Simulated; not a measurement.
Born–Oppenheimer molecular dynamics of BFH$_{4}$O$_{2}$ (8 atoms, charge 0, multiplicity 1). It starts at the highest image of a converged band. Of that band: The profile has 2 maxima (images 6, 9) with wells between them (image 7): this band takes more than one step, which may be the mechanism or a detour left from its start path. Neighbouring images differ by up to 1.5 eV, so the band resolves the path poorly. A vibrational analysis at the climbing image gives one clearly imaginary mode, 1508i cm⁻¹: a first-order saddle point.

Computed with RKS B3LYP-D4/6-31G*.

```
ensemble                      : NVE (velocity Verlet)
time step                     : 0.5 fs
steps asked                   : 200
starting velocities drawn for : 300 K
seed                          : 4454
```

First frame:

```xyz
8
Properties=species:S:1:pos:R:3
B -0.069 0.141 -0.001
O 0.070 -0.097 1.573
H -0.822 -0.248 1.937
O 0.873 -0.504 -0.762
H 1.726 -0.580 -0.314
F -1.361 0.058 -0.386
H 0.226 1.502 0.207
H 0.167 1.055 1.167
```

What does the run give?

All steps were run.

```
steps done                                               : 200
time covered                                             : 100 fs
mean temperature over the second half                    : 2516 K
spread of the potential energy over the second half      : 40.0 meV per atom
mean potential energy of the second half above the start : -214.8 meV per atom
```

The conserved energy stayed within 0.22 meV per atom of its start (net change -0.032 meV per atom), so the integration is sound. The kinetic energy rose, since the run started high on the potential surface and went downhill. It ends in pieces (BFH2O2 + H2), so much of that is their flight and rotation, not heat. A run of 0.1 ps of so small a system gives no equilibrium averages. The orbitals stay closed-shell, which can raise the energy where a bond breaks towards radicals; this wasn't checked here.

What happens to the structure?

Between its relaxed ends the band would form B1–H7, O2–H8 and break B1–O2, H7–H8. These pairs go: B1–H7 1.41 → 10.38 Å, O2–H8 1.23 → 11.64 Å, B1–O2 1.60 → 1.28 Å, H7–H8 1.06 → 0.75 Å. In the last frame they stand as before the step (other bonds may differ from the relaxed reactants and products). It ends as BFH2O2 + H2. Pairs count as bonded within 1.25 times the sum of covalent radii (0.12 Å more for H–H). Another seed would give other details.

How do temperature and energy run in time?


```csv
time (fs),T (K),potential energy less start (eV),conserved less start (meV/atom)
0,300,0.000,0.00
3,233,0.052,0.02
6,130,0.132,0.05
9,138,0.126,0.06
12,354,-0.041,0.08
15,897,-0.463,0.07
18,1777,-1.146,-0.05
21,2495,-1.704,-0.15
24,2695,-1.857,0.00
27,2963,-2.066,-0.06
30,3033,-2.121,-0.16
33,2444,-1.663,0.00
36,1914,-1.251,0.09
39,1920,-1.256,0.07
42,2329,-1.574,-0.01
45,2658,-1.829,-0.08
48,2737,-1.890,0.03
51,3024,-2.114,-0.08
54,3056,-2.139,-0.12
57,2520,-1.722,0.00
60,1969,-1.294,0.07
63,1808,-1.169,0.07
66,2123,-1.413,0.02
69,2602,-1.786,-0.11
72,2687,-1.851,-0.02
75,2821,-1.955,0.03
78,3147,-2.209,-0.21
81,2734,-1.888,-0.04
84,2201,-1.474,0.04
87,1979,-1.302,0.04
90,2066,-1.369,0.05
93,2430,-1.652,-0.02
96,2780,-1.924,-0.09
99,2898,-2.015,-0.01
```

Run time: 7.3 min on 1 thread of Intel(R) Xeon(R) Platinum 8259CL CPU @ 2.50GHz (Skylake/Cascade Lake), with other jobs on the host, peak memory 0.14 GiB.
